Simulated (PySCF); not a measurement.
Compound: C3H12OSi3.
Bonds: C1–C2, C2–O3 (double), C2–Si4, Si4–C5, C5–Si6, C5–Si7. Hydrogens: H8, H9, H10 on C1; H11, H12 on Si4; H13 on C5; H14, H15, H16 on Si6; H17, H18, H19 on Si7.

Torsions of this conformer, `[CH3:1][C:2](=[O:3])[SiH2:4][CH:5]([SiH3:6])[SiH3:7]`: C1–C2–Si4–C5 -163°, C2–Si4–C5–Si6 -50°.

The closed-shell ground state was solved at several levels (PySCF, density fitting, gas phase, non-relativistic). Geometry: PBE0-D3(BJ)/def2-SVP, one conformer, isolated molecule.

| level | basis functions | total energy (Eh) | HOMO (eV) | LUMO (eV) | gap (eV) | dipole (D) |
| --- | --- | --- | --- | --- | --- | --- |
| B3LYP/pcSseg-1 | 200 | -1065.2576 | -6.85 | -1.53 | 5.32 | 2.66 |
| PBE0/def2-SVPD | 251 | -1064.2349 | -7.09 | -1.42 | 5.67 | 2.66 |

Problem. Estimate the row for PBE0/pcSseg-1, a basis of 200 functions; the other rows only guide the guess.

Solution. Total energy -1064.5825 Eh, HOMO -7.07 eV, LUMO -1.30 eV, gap 5.77 eV, dipole 2.68 D.

Problem. Over all these levels, which gives the widest orbital gap and which the narrowest?

Solution. PBE0/pcSseg-1 (global hybrid, 25 % exact exchange) has the widest, 5.77 eV, and B3LYP/pcSseg-1 (global hybrid, 20 % exact exchange) the narrowest, 5.32 eV. The two share the basis. From the narrowest to the widest the HOMO moves by -0.22 eV and the LUMO by +0.23 eV.

Problem. How far do the dipole and the HOMO energy spread over the levels?

Solution. The dipole runs from 2.66 to 2.68 D (mean 2.67 D) and the HOMO from -7.09 to -6.85 eV.

Wall time of the runs with 19 atoms in the input: B3LYP/pcSseg-1 NMR shielding, 32 s; PBE0/pcSseg-1 NMR shielding, 33 s; TDDFT PBE0/def2-SVPD, 3 min. They ran on one thread of Arm Neoverse V2. Each time covers all that its run computed. The hosts were shared with other jobs.
